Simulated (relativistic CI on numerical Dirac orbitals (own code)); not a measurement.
## Line list: Electric-dipole lines, Rf LXXXI

These numbers are calculated, not measured: Dirac-Coulomb-Breit CI, orbitals from a KLI potential per configuration, model QED (radiative potential, 1s self-energy scaled to tabulated hydrogen-like ionisation energies), unscaled Slater integrals (own radial code, finite nucleus).

Configurations in the expansion (outside the closed core [Ne]): 3s2 3p6 3d6, 3s2 3p5 3d7, 3s2 3p4 3d8, 3s 3p6 3d7, 3p6 3d8, 3s 3p5 3d8, 3s2 3p6 3d5 4s, 3s2 3p6 3d5 4p, 3s2 3p4 3d7 4s, 3s2 3p6 3d5 4d, 3s2 3p5 3d6 4s, 3s2 3p6 3d5 4f, 3s2 3p6 3d4 4s2, 3s2 3p6 3d5 5s, 3s2 3p5 3d5 4s2, 3s 3p6 3d6 4s. Levels of other configurations are missing.

| λ vac (Å) | Lower | Upper | A (s⁻¹) | gf | Branching (%) |
| --- | --- | --- | --- | --- | --- |
| 5.1045 | 3s2 3p6 3d6 3H_5 [20] | 3s2 3p5 3d7 3F°_4 [168] | 4.92e+13 | 1.73e+00 | 41.4 |
| 5.1047 | 3s2 3p6 3d6 1I_6 [21] | 3s2 3p5 3d7 3G°_5 [170] | 7.22e+13 | 3.10e+00 | 57.4 |
| 5.1477 | 3s2 3p6 3d6 3H_6 [6] | 3s2 3p5 3d7 3G°_5 [152] | 7.01e+13 | 3.06e+00 | 62.6 |
| 5.1508 | 3s2 3p6 3d6 3G_5 [8] | 3s2 3p5 3d7 3G°_5 [152] | 3.14e+13 | 1.38e+00 | 28.1 |
| 5.1593 | 3s2 3p6 3d6 5D_4 [4] | 3s2 3p5 3d7 3F°_4 [151] | 3.45e+13 | 1.24e+00 | 33.4 |
| 5.1607 | 3s2 3p6 3d6 1G_4 [12] | 3s2 3p5 3d7 3F°_3 [156] | 6.68e+13 | 1.87e+00 | 60.8 |
| 5.1612 | 3s2 3p6 3d6 5D_3 [5] | 3s2 3p5 3d7 3F°_4 [151] | 2.88e+13 | 1.03e+00 | 27.9 |
| 5.1821 | 3s2 3p6 3d6 3G_5 [8] | 3s2 3p5 3d7 3F°_4 [151] | 2.80e+13 | 1.02e+00 | 27.2 |
| 5.2043 | 3s2 3p6 3d6 1I_6 [21] | 3s2 3p5 3d7 3I°_6 [164] | 3.97e+13 | 2.09e+00 | 79.7 |
| 5.4527 | 3s2 3p5 3d7 5G°_6 [30] | 3s 3p6 3d7 5F_5 [167] | 7.35e+13 | 3.60e+00 | 61.3 |
| 13.139 | 3s2 3p6 3d6 3F_4 [1] | 3s2 3p5 3d7 3D°_3 [39] | 8.74e+12 | 1.58e+00 | 91.0 |
| 13.152 | 3s2 3p6 3d6 5D_4 [4] | 3s2 3p5 3d7 3G°_3 [66] | 4.71e+12 | 8.55e-01 | 64.1 |
| 13.174 | 3s2 3p6 3d6 3H_6 [6] | 3s2 3p5 3d7 3G°_5 [69] | 7.77e+12 | 2.22e+00 | 81.2 |
| 13.175 | 3s2 3p6 3d6 3G_5 [8] | 3s2 3p5 3d7 3F°_4 [70] | 7.66e+12 | 1.80e+00 | 82.2 |
| 13.392 | 3s2 3p6 3d6 1I_6 [21] | 3s2 3p5 3d7 1H°_5 [95] | 7.21e+12 | 2.13e+00 | 85.7 |
| 13.432 | 3s2 3p6 3d6 3F_4 [1] | 3s2 3p5 3d7 3F°_4 [37] | 7.10e+12 | 1.73e+00 | 98.5 |
| 13.677 | 3s2 3p6 3d6 5D_3 [5] | 3s2 3p5 3d7 3D°_3 [57] | 4.36e+12 | 8.56e-01 | 90.5 |
| 13.733 | 3s2 3p6 3d6 3H_6 [6] | 3s2 3p5 3d7 3H°_6 [61] | 4.35e+12 | 1.60e+00 | 96.1 |
| 13.754 | 3s2 3p6 3d6 5D_4 [4] | 3s2 3p5 3d7 3F°_4 [55] | 2.84e+12 | 7.26e-01 | 79.1 |
| 13.765 | 3s2 3p6 3d6 3P_2 [2] | 3s2 3p5 3d7 3P°_2 [36] | 3.85e+12 | 5.47e-01 | 97.7 |

Terms are leading LS components. Brackets give the number of a level in order of energy, since labels repeat. The list gives strong lines, with weight on those to low levels, without lines whose two gauges differ by over a factor of 2.5, among the lowest 200 of 2758 levels, so that lines to higher ones, which can be the strongest, are missing. Levels whose partners in the same complex of configurations lie outside the list can be far off, and so can their lines. Rates are taken at the computed energies, electric ones in the length gauge.

At this charge energies of transitions that change n are usually good to better than 1 %, and those within a shell (Δn = 0) to a few per cent.

LS names give the leading component of a level, which can be under half, so a name can repeat, a term be missing and a line seem to break the LS rules.

Cost: the calculation behind this took 2.3 s (wall time) on one thread (processor not recorded).
